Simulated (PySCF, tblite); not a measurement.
Isomers of C7H7 (doublet state). All values are computed: GFN2-xTB (tblite) harmonic vibrations without scaling, gas phase. The method is semi-empirical: single wavenumbers can be off by several per cent or more. One conformer each. Open shells enter through the occupations alone, without spin polarisation, and single modes of such species can be off by tens of per cent.

Electronic energies: B3LYP/pcH-1 single points on the GFN2-xTB geometries (PySCF, gas phase).

```csv
SMILES,"electronic energy, lowest = 0 (kcal/mol)"
[CH]=C=C=CC(=C)C,4.4
[CH2]C(=C)C=C=C=C,0.0
C#C/C=C(/C)[C]=C,2.8
```

Question: How do GFN2-xTB zero-point energies change the relative energies?

Answer: 
```tsv
SMILES	ZPE (kcal/mol)	of it from modes above 1550 cm⁻¹	electronic (kcal/mol)	with ZPE, lowest = 0 (kcal/mol)	lowest mode (cm⁻¹)	rings
[CH2]C(=C)C=C=C=C	66.0	36.6	0.0	0.0	53	0
C#C/C=C(/C)[C]=C	66.1	36.8	2.8	2.9	87	0
[CH]=C=C=CC(=C)C	66.2	38.9	4.4	4.6	43	0
```

The zero-point energies span 0.2 kcal/mol, from `[CH2]C(=C)C=C=C=C` to `[CH]=C=C=CC(=C)C`. The order is unchanged.

Question: And how do the electronic energies of GFN2-xTB itself compare?

Answer: `[CH2]C(=C)C=C=C=C` 6.5; `C#C/C=C(/C)[C]=C` 0.0; `[CH]=C=C=CC(=C)C` 5.1 kcal/mol, lowest = 0. Against the energies above, taken from the same isomer `[CH2]C(=C)C=C=C=C`, the largest difference is 9.3 kcal/mol.

Wall-clock times with 14 atoms in the input: PySCF (3 runs), 26 to 53 s each. They ran on one thread of AMD EPYC 9R45 or Arm Neoverse V1. The times give a sense of scale. The hosts were shared with other jobs, which can slow a run.
